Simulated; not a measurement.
Reaction (cleavage of the Si–B bond): `O=CSB[SiH3]` + `N=C[SeH]` → `[SiH3]/N=C\[SeH]` + `BSC=O`

Isolated molecules relaxed with PBE0-D4/def2-TZVP; ΔE leaves out vibrations. CCSD(T)/CBS is the MP2 limit (def2-TZVPP, def2-QZVPP) plus CCSD(T) − MP2 in def2-TZVPP, frozen cores. Functionals use def2-TZVPP. B3LYP here is the variant with VWN-RPA as its local correlation; programs differ in this. For Se outer-core shells are correlated without core-valence functions, which leaves a few kJ/mol of doubt a bond. Scalar relativity is left out up to krypton. One conformer a species, not always the lowest.

`O=CSB[SiH3]`:

Cartesian coordinates in Å:
```
O -2.635 0.738 1.857
C -1.715 0.446 1.164
S -1.886 -0.661 -0.247
B -0.259 -0.763 -0.925
Si 1.488 0.081 -0.389
H -0.683 0.812 1.307
H -0.224 -1.477 -1.884
H 1.978 0.870 -1.553
H 2.455 -1.021 -0.132
H 1.481 0.974 0.801
```

`N=C[SeH]`:

```xyz
6

N    -0.485    0.736   -1.120
C    -0.157    0.128   -0.070
Se    1.438   -0.909   -0.044
H    -1.356    1.249   -0.994
H    -0.706    0.123    0.876
H     1.266   -1.326    1.353
```

`[SiH3]/N=C\[SeH]`:

Cartesian coordinates in Å:
```
Si 0.749 0.483 1.332
N -0.628 0.610 0.290
C -0.923 0.030 -0.774
Se 0.124 -1.309 -1.703
H 1.373 1.825 1.415
H 0.262 0.067 2.669
H 1.764 -0.501 0.852
H -1.856 0.243 -1.304
H -0.865 -1.449 -2.778
```

`BSC=O`:

Z-matrix (Å, degrees):
```
B
S 1 1.767
H 1 1.189 2 117.6
H 1 1.194 2 119.6 3 -180.0
C 2 1.805 1 100.5 3 -180.0
O 5 1.187 2 123.0 1 180.0
H 5 1.106 2 112.2 1 -0.0
```

```csv
level,ΔE (kJ/mol)
ωB97X-V,-58.9
B3LYP,-65.6
SCS-MP2/def2-TZVPP,-71.1
HF/def2-QZVPP,-75.4
```

Question: What does CCSD(T)/CBS give? (Estimate.)

Answer: Computed: -62.6 kJ/mol. The listed levels differ from it by 3.7, -3.0, -8.5, -12.8 kJ/mol.

Largest T1 diagnostic among the species: 0.018.

CCSD(T)/CBS has its own doubt, a few kJ/mol and more with outer-core shells, so smaller differences from it don't rank the levels.

Wall-clock times of runs on species here (6 to 10 atoms): PBE0-D4/def2-TZVPP single point (4 runs), 1.5 to 3.2 s each on 2 to 4 threads; MP2/def2-QZVPP single point (4 runs), 9 to 28 s each on 2 to 4 threads; PBE0-D4/def2-TZVP relaxation (4 runs), 13 to 92 s each on 2 to 4 threads; PBE0-D4/def2-TZVP vibrational analysis (2 runs), 45 to 78 s each on 2 threads. They ran on various AMD EPYC and Arm Neoverse processors. The hosts were shared with other jobs. The program was a development build.
